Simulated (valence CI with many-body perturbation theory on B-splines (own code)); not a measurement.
**Db92+ in brief**

Computed by relativistic CI+MBPT: three valence electrons over a frozen Dirac-Fock core [Ne], a basis of 11 s, 11 p, 10 d, 8 f, 5 g, 2 h functions for each j, with the one-electron correlation potential Σ1, the two-electron term Σ2, the three-electron term Σ3, Breit, model QED; selected CI, second order for the rest, scaled by the run's own slope (own B-spline code, finite nucleus).

No measured spectrum was set against this ion. As an estimate, large intervals hold to a few tenths of a per cent, small ones and those within an open d or f shell to about a per cent.

Levels are named by their leading jj configuration (3d3/2^4 stands for four electrons in 3d with j = 3/2), which in mixed levels can hold well under half, so a name can repeat and another be missing.

Rates and lifetimes use the calculated energies. Strong lines usually hold to 10 to 20 %, long lifetimes can be off by a factor of two.

(1) What is the ground level?

(2) Where does the other parity begin?

(3) Name the longest-lived excited levels whose lifetime is computed, and their main decay.

(4) Among levels below 9111.1 eV, which E1 lines absorb most strongly from the ground level?

(5) How well does LS coupling describe the low levels?

Results:

(1) (3s^2 3p1/2) J=1/2, composition 100 % 3s2.3p 2P°, g = 0.621.

(2) At (3s 3p1/2^2) J=1/2, 304.2 eV.

(3) (3s 3p1/2 3p3/2) J=5/2 at 2390.3 eV lives 22.3 ps, mostly by E1 to (3s^2 3p3/2) J=3/2; (3s 3p3/2 3d5/2) J=9/2 at 5204.9 eV lives 22.3 ps, mostly by M1 to (3s 3p1/2 3d5/2) J=7/2.

(4) to (3s^2 3d3/2) J=3/2 at 0.4984 nm, f = 0.994; to (3s 3p1/2 3p3/2) J=1/2 at 0.5086 nm, f = 0.355; to (3s^2 4d3/2) J=3/2 at 0.1436 nm, f = 0.191.

(5) Among the lowest 20 levels the leading LS term, summed over configurations, holds 60 % on average. For single configurations the figures are 56 % in LS and 92 % in jj coupling. Terms mix most in the J = 5/2 level at 3487.7 eV, where the leading one holds 37 %.

The run behind this took 81 s on one thread of Intel Xeon Platinum 8559C (Emerald Rapids). The host was shared with other jobs.
